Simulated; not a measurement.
Pulling the pair apart

The pair of SiH4 (SMILES [SiH4], atoms 1–5) and CH2F2 (SMILES FCF, atoms 6–10), both closed shells, in one local arrangement (a lower one may exist), relaxed at PBE0-D4/def2-TZVP:

```
10
angstrom
Si -0.0354 -0.0366 -1.9475
H 1.1019 0.3238 -1.0615
H -0.2430 -1.5054 -1.9150
H 0.2924 0.3816 -3.3353
H -1.2623 0.6631 -1.4966
F -0.5248 1.2092 1.7849
C 0.0880 0.0246 1.9969
F -0.5320 -0.9193 1.2507
H 1.1287 0.1015 1.6711
H -0.0136 -0.2426 3.0522
```

CH2F2 is shifted rigidly along the line between the mean atom positions of the two fragments (negative: closer). Counterpoise interaction energies in kcal/mol. Program: an electronic-structure code. Basis: def2-TZVPPD. Cores are frozen in the correlated methods.

```
shift (Å)  PBE0-D4  PBE-D4  wB97M-V
    -0.34    -0.69   -0.76    -1.06
    -0.17    -1.08   -1.17    -1.32
     0.00    -1.19   -1.28    -1.31
     0.17    -1.15   -1.24    -1.18
     0.40    -0.99   -1.06    -0.97
     0.84    -0.64   -0.68    -0.61
     1.68    -0.21   -0.21    -0.24
     3.35     0.01    0.02    -0.05
```

At the largest shift the D4 term itself is slightly repulsive (PBE0-D4 +1.1 meV, PBE-D4 +1.6 meV): a quirk of that model, not of the functional.

Q: What does CCSD(T) give at these shifts? (Judge from chemistry; the value comes from the calculation.)

A: Computed: -0.57, -0.98, -1.08, -1.04, -0.88, -0.56, -0.22, -0.05 kcal/mol. For zero shift, CCSD(T) at an estimated basis limit (MP2 extrapolated from triple and quadruple zeta, plus CCSD(T) − MP2 in triple zeta) gives -1.23 kcal/mol. These are counterpoise interaction energies, counted from the two frozen fragments.

No T1 diagnostic of these runs exceeds 0.012.

For scale, one of the runs: CCSD(T)/def2-TZVPPD, 267 basis functions, launched by `dft run in.yaml --threads 4 --pin off --events-out ev --progress --plain --max-ram 9574MiB`. Time: 4.5 min of wall clock on 4 CPU threads of an Arm Neoverse N1; the host was shared. Peak host memory: 6.8 GiB.
